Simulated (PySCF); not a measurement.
The vertical singlet excitations below were computed for one of the candidates. Theory: PySCF, TDDFT PBE0/def2-SVPD, vertical, gas phase, core orbitals frozen in the response. Geometries: GFN2-xTB, one conformer each.

| state | E (eV) | f | main configurations (H = HOMO, L = LUMO) |
| --- | --- | --- | --- |
| S1 | 5.49 | 0.0002 | H→L (83%) |
| S2 | 5.85 | 0.0044 | H-1→L (45%), H→L+1 (36%), H-2→L (9%) |
| S3 | 5.99 | 0.0002 | H-1→L+1 (68%), H-2→L+1 (22%) |
| S4 | 6.28 | 0.0033 | H-2→L (71%), H-1→L (19%) |
| S5 | 6.85 | 0.032 | H-2→L+1 (54%), H→L+1 (15%), H-1→L+1 (14%) |
| S6 | 6.94 | 0.020 | H-3→L (76%), H-2→L+1 (13%) |

Triplets computed (Tamm–Dancoff): 4.59, 4.96 eV.

Question: Which candidate is it?
A. `C=CC(=O)OCC`
B. `O=C[C@@H](F)C[SiH2]F`
C. `CO[SiH2]C#C[SiH3]`
D. `C/C(F)=C\[SiH2]F`

Answer: C. Its S1 lies at 5.49 eV; the nearest of the others has S1 at 4.86 eV. S1 is HOMO→LUMO (83%). Löwdin shares by element: HOMO carbon 61% or more, silicon 9% or more, oxygen 7% (atoms not listed hold the other 23%); LUMO carbon 50% or more, silicon 28% (atoms not listed hold the other 22%). At the same level the other candidates give, for their lowest levels:
- `C/C(F)=C\[SiH2]F`: 6.24 eV (f 0.197); 7.23 eV (f 0.075); 7.28 eV (f 0.005); 7.51 eV (f 0.112); 7.71 eV (f 0.045); T1 4.16 eV; HOMO -7.81, LUMO -0.83 eV
- `O=C[C@@H](F)C[SiH2]F`: 4.26 eV (f 0.001); 6.50 eV (f 0.015); 6.89 eV (f 0.006); 7.17 eV (f 0.018); 7.41 eV (f 0.028); T1 3.63 eV; HOMO -8.18, LUMO -1.66 eV
- `C=CC(=O)OCC`: 4.86 eV (f 0.000); 6.44 eV (f 0.127); 6.52 eV (f 0.343); 7.23 eV (f 0.001); 7.69 eV (f 0.000); T1 3.87 eV; HOMO -8.09, LUMO -1.39 eV

Shape of the structure used: `[CH3:1][O:2][SiH2:3][C:4]#[C:5][SiH3:6]`: C1–O2–Si3–C4 -57°.

Timing: 4 timed runs behind this (TDDFT PBE0/def2-SVPD; inputs of 12 to 15 atoms) took 29 to 32 s of wall time each, on one thread of various Arm Neoverse and Intel Xeon processors. The hosts were shared with other jobs.
